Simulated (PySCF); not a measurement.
Ionisation energy of Rn⁺ by level of theory

Rn⁺ [Xe] 4f14 5d10 6s2 6p5 (2P) → Rn²⁺ [Xe] 4f14 5d10 6s2 6p4 (3P), as a difference of total energies. Calculation: PySCF 2.14, in def2-QZVPPD with the def2 core potential (60 electrons) (8s7p5d4f1g, 91 functions); scalar relativity through the core potential. Correlated levels: valence: 5s2 5p6 5d10 frozen. The calculations carry no spin-orbit coupling.

```
           method  ionisation energy (eV)
              UHF                  18.832
    MP2 (valence)                  19.633
SCS-MP2 (valence)                  19.656
   CCSD (valence)                  19.685
CCSD(T) (valence)                  19.724
```

Question: How much does correlation contribute at CCSD(T) (valence)?

Answer: 19.724 − (18.832) = 0.892 eV, measured against UHF.

Spin-orbit coupling is strong in these open shells (close to jj coupling). The scalar numbers leave it out and a first-order estimate fails, so it can dominate the gap to the real levels.

Errors of the correlated levels include the incompleteness of this basis and the frozen core.

For comparison: 18.99 ± 0.06 eV (theoretical estimate listed by NIST; NIST Atomic Spectra Database, ionization energies).
